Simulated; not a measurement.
`C[SiH2][BH][ZnH]` + `C[O][Al]([CH3])[OH]` → `CO[BH][ZnH]` + `C[SiH2][Al]([CH3])[OH]`  (redistribution)

Calculated with an electronic-structure code (gas phase, PBE0-D4/def2-TZVP geometries, no zero-point term in ΔE). CCSD(T)/CBS is the MP2 limit (def2-TZVPP, def2-QZVPP) plus CCSD(T) − MP2 in def2-TZVPP, frozen cores. Functionals use def2-TZVPP. Scalar relativity is left out up to krypton. One conformer a species, not always the lowest.

`C[SiH2][BH][ZnH]`:

```xyz
11

C     1.226    1.095   -0.387
Si    0.531   -0.022    0.954
B    -0.939   -1.259    0.394
Zn   -2.177   -0.976   -1.247
H     1.722    0.507   -1.163
H     1.958    1.795    0.022
H     0.430    1.674   -0.860
H    -0.164    0.822    1.985
H     1.658   -0.708    1.654
H    -1.153   -2.180    1.135
H    -3.094   -0.748   -2.486
```

`C[O][Al]([CH3])[OH]`:

Cartesian coordinates in Å:
```
C -1.878 0.084 0.891
O -1.170 0.495 -0.239
Al 0.422 0.302 -0.775
C 1.762 -0.674 0.229
O 0.829 1.006 -2.261
H -2.732 -0.538 0.599
H -1.263 -0.498 1.590
H -2.268 0.953 1.432
H 1.452 -1.707 0.409
H 2.717 -0.696 -0.301
H 1.933 -0.220 1.210
H 0.195 1.494 -2.783
```

`CO[BH][ZnH]`:

```xyz
9

C    -1.055   -0.175   -1.263
O    -0.440    0.370   -0.109
B     0.634   -0.196    0.475
Zn    1.431    0.726    2.173
H    -2.096   -0.408   -1.031
H    -1.032    0.570   -2.060
H    -0.538   -1.082   -1.589
H     1.060   -1.210   -0.038
H     2.035    1.407    3.443
```

`C[SiH2][Al]([CH3])[OH]`:

Z-matrix (Å, degrees):
```
C
Si 1 1.886
H 1 1.092 2 111.0
H 1 1.092 2 110.9 3 120.2
H 1 1.092 2 110.8 3 -120.2
Al 2 2.464 1 113.9 3 179.2
H 2 1.497 1 108.7 3 56.7
H 2 1.496 1 108.9 3 -57.4
O 6 1.704 2 119.0 1 172.1
C 6 1.947 2 124.7 1 -8.2
H 9 0.956 6 122.9 2 -0.7
H 10 1.093 6 111.8 2 -179.3
H 10 1.095 6 111.1 2 59.8
H 10 1.095 6 111.1 2 -58.4
```

| level | ΔE (kJ/mol) |
| --- | --- |
| r2SCAN-D4 | -21.6 |
| PBE0-D4 | -29.8 |
| ωB97M-V | -21.0 |
| B2PLYP | -22.3 |
| r2SCAN | -21.9 |
| CCSD(T)/def2-TZVPP | -21.3 |
| MP2/def2-QZVPP | -17.0 |
| CCSD/CBS(def2) | -15.1 |

(1) What does CCSD(T)/CBS give? (An estimate is asked.)

Largest T1 diagnostic among the species: 0.016.

Results:

(1) The program gave: -19.4 kJ/mol. The listed levels differ from it by -2.2, -10.4, -1.6, -2.9, -2.5, -1.9, 2.4, 4.3 kJ/mol.

In def2-TZVPP, CCSD(T) changes the Hartree–Fock value by −14.5 kJ/mol (the triples alone add −4.2 kJ/mol) and MP2 by −11.5 kJ/mol. From PBE to PBE0 (25 % exact exchange), in def2-TZVPP and without D4, ΔE moves by +7.9 kJ/mol.

Wall-clock times of runs on species here (9 to 14 atoms): PBE0-D4/def2-TZVPP single point (4 runs), 2.1 to 4.5 s each; r2SCAN-D4/def2-TZVPP single point (4 runs), 3.5 to 6.5 s each; wB97M-V/def2-TZVPP single point (4 runs), 8 to 19 s each; MP2/def2-QZVPP single point (2 runs), 17 to 43 s each; PBE0-D4/def2-TZVP vibrational analysis (3 runs), 85 s to 4.7 min each; CCSD(T)/def2-TZVPP single point (2 runs), 2.4 to 8.5 min each. They ran on 4 threads of various Arm Neoverse and Intel Xeon processors. The hosts were shared, and the program was a development build.
